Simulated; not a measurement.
Reactions of `OBB[SiH3]`.

Calculated with an electronic-structure code (gas phase, PBE0-D4/def2-TZVP geometries, no zero-point term in ΔE). CBS: MP2 limit from def2 TZ/QZ plus the TZ coupled-cluster correction, frozen cores. This one scheme is used for every species. One conformer a species, not always the lowest.

Problem. Order these by ΔE at CCSD(T)/CBS, lowest first. (Best estimate.)
A. `OBB[SiH3]` + `N=C(O)F` → `N=C(F)O[SiH3]` + `BBO`
B. `OBB[SiH3]` + CH₃NH₂ → `CNB[SiH3]` + `BO`
C. `OBB[SiH3]` + `CBOCO` → `OCOB[SiH3]` + `CBBO`
D. `OBB[SiH3]` → `BOB[SiH3]`
E. `OBB[SiH3]` + H₂ → `BBO` + SiH₄
F. `OBB[SiH3]` + `CCC` → `BBO` + `CC(C)[SiH3]`
G. `OBB[SiH3]` + H₂ → `BB[SiH3]` + H₂O
H. `OBB[SiH3]` + `COB(C)O` → `COB(C)O[SiH3]` + `BBO`

Solution. B (-176.4 kJ/mol), D (-116.7 kJ/mol), H (-95.6 kJ/mol), A (-72.7 kJ/mol), E (-27.7 kJ/mol), F (+5.0 kJ/mol), C (+25.4 kJ/mol), G (+97.0 kJ/mol).

Largest T1 diagnostic: 0.015, for `BB[SiH3]`.

Wall times of runs on species here: PBE0-D4/def2-TZVP vibrational analysis (18 runs), 0.15 s to 3.5 min each. They ran on 2 to 4 threads of various AMD EPYC, Arm Neoverse and Intel Xeon processors (where recorded). Some shared hosts; development build.
